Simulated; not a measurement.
All-electron atom: Sg6+ in [Rn] 5f14 (the NIST ground configuration). All-electron calculation, non-relativistic Kohn-Sham, r2SCAN, spin-polarised, spherical densities, point nucleus; meta-GGA in the generalised Kohn-Sham scheme; relativity is left out, which matters for an element this heavy. Program: a radial shooting solver on a logarithmic mesh with Libxc functionals.

Normalised radial functions P(r) = r R(r), r in bohr:

r	5f	6p
0.001745	0.0000	0.0037
0.002015	0.0000	0.0049
0.002327	0.0000	0.0064
0.002688	0.0000	0.0084
0.003104	0.0000	0.0109
0.003613	0.0000	0.0144
0.004173	0.0000	0.0187
0.004819	0.0000	0.0241
0.005566	0.0000	0.0308
0.006428	0.0001	0.0392
0.007423	0.0001	0.0495
0.008573	0.0002	0.0619
0.009901	0.0003	0.0766
0.01143	0.0005	0.0937
0.01331	0.0009	0.1139
0.01537	0.0015	0.1346
0.01775	0.0025	0.1557
0.0205	0.0042	0.1753
0.02368	0.0069	0.1909
0.02735	0.0113	0.1990
0.03158	0.0181	0.1956
0.03648	0.0286	0.1765
0.04212	0.0444	0.1381
0.04904	0.0692	0.0748
0.05664	0.1030	-0.0045
0.06541	0.1496	-0.0951
0.07554	0.2112	-0.1834
0.08724	0.2887	-0.2506
0.1007	0.3804	-0.2750
0.1164	0.4802	-0.2390
0.1344	0.5768	-0.1365
0.1552	0.6532	0.0194
0.1807	0.6879	0.2023
0.2086	0.6540	0.3373
0.241	0.5362	0.3793
0.2783	0.3276	0.2942
0.3214	0.0387	0.0893
0.3712	-0.3008	-0.1804
0.4286	-0.6463	-0.4250
0.495	-0.9454	-0.5496
0.5717	-1.1508	-0.4924
0.6656	-1.2369	-0.2348
0.7686	-1.1969	0.1307
0.8877	-1.0657	0.5158
1.025	-0.8797	0.8267
1.184	-0.6756	0.9997
1.367	-0.4824	1.0147
1.579	-0.3182	0.8949
1.824	-0.1921	0.6928
2.106	-0.1047	0.4698
2.452	-0.0484	0.2673
2.832	-0.0201	0.1337
3.27	-0.0071	0.0563
3.777	-0.0021	0.0196
4.362	-0.0005	0.0055

5f: eigenvalue -113.56 eV, 1 radial node at r = 0.327 bohr, <r> = 0.807 bohr, 90 % of the charge inside 1.23 bohr. 6p: eigenvalue -101.71 eV, 4 radial nodes at r = 0.0562, 0.153, 0.338, 0.732 bohr, <r> = 1.40 bohr, 90 % of the charge inside 1.98 bohr.

Timing: the calculation behind this needed 0.43 s of wall time on one thread (processor not recorded).
